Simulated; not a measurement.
Two structures of C2H9AlF2O, closed shell, reached by relaxing down either side of one saddle point (PBE0-D4/def2-TZVP). Energies are electronic, without zero-point energy. Basis: def2-TZVPP and def2-QZVPP; cores frozen in the correlated methods. Extrapolation: Hartree–Fock as exp(−7.88 √X), correlation as X^−2.97. First:

```
15
angstrom
Al -0.2647 0.3304 -0.3047
C 1.5598 -0.3621 0.1100
C -1.2807 -0.5136 -1.7381
O -0.3138 2.0105 0.0287
H -0.6558 -0.2205 2.0446
F -1.2643 -0.3532 1.3007
H 1.1504 0.0683 1.9260
F 0.6401 0.0185 2.7345
H 2.2629 0.1810 0.7638
H 2.0485 -0.2489 -0.8670
H 1.6243 -1.4277 0.3483
H -0.8780 -0.2484 -2.7210
H -2.3317 -0.2084 -1.7314
H -1.2604 -1.6055 -1.6678
H -1.0365 2.5796 -0.2265
```

Second:

```
15
angstrom
Al -0.8152 0.7774 -0.2333
C 1.8547 -0.2013 0.1614
C -1.2733 -0.7759 -1.2731
O -0.4204 2.2720 -0.9120
H -0.8021 -0.5328 2.3586
F -1.1266 0.7826 1.4202
H 1.1458 -0.5563 0.9136
F -0.4725 -1.3449 2.6905
H 2.8201 -0.0834 0.6529
H 1.5932 0.7784 -0.2570
H 1.9329 -0.9296 -0.6435
H -0.6951 -0.8199 -2.1988
H -2.3317 -0.7551 -1.5496
H -1.0993 -1.6951 -0.7091
H -0.3106 3.0838 -0.4207
```

Problem. Which bonds change from the first to the second?

Solution. C₂H₇AlO ([CH3][Al]([CH3])[OH]) + HF + HF → CH₄AlFO ([CH3][Al]([OH])[F]) + CH₄ + HF; bonds formed: C2–H7, H5–F8; dative contacts that become bonds: Al1–F6; bonds broken: Al1–C2, H5–F6, H7–F8.

Problem. Give the saddle point's structure and its height above each. (To be estimated.)

Solution. By the calculation: 3.33 kcal/mol above the first and 42.91 kcal/mol above the second (CCSD(T) at an estimated basis limit (MP2 extrapolated from triple and quadruple zeta, plus CCSD(T) − MP2 in triple zeta)).
Al1  (-0.341, 0.374, -0.189)
C2  (1.540, -0.322, 0.183)
C3  (-1.220, -0.589, -1.634)
O4  (-0.269, 2.074, -0.054)
H5  (-0.617, -0.164, 2.099)
F6  (-1.333, -0.152, 1.367)
H7  (1.008, -0.123, 1.653)
F8  (0.588, -0.149, 2.610)
H9  (2.372, -0.072, 0.854)
H10  (1.851, 0.204, -0.732)
H11  (1.600, -1.393, -0.021)
H12  (-0.717, -0.420, -2.591)
H13  (-2.259, -0.268, -1.759)
H14  (-1.236, -1.669, -1.461)
H15  (-0.966, 2.668, -0.324)
(Å)

The T1 diagnostic stays at or below 0.011.

Labels in which every atom is bracketed show which atoms are joined, not bond orders.

For scale, one of the runs: CCSD(T)/def2-TZVPP, 323 basis functions, launched by `dft run in.yaml --threads 4 --pin off --events-out ev --progress --plain --max-ram 46080MiB --backend cuda --devices 0, --max-vram 37GiB`. Hardware: 4 CPU threads of an AMD EPYC 7R13 and a share of one NVIDIA H100, shared host. Wall time 8 s; peak host memory 0.87 GiB.
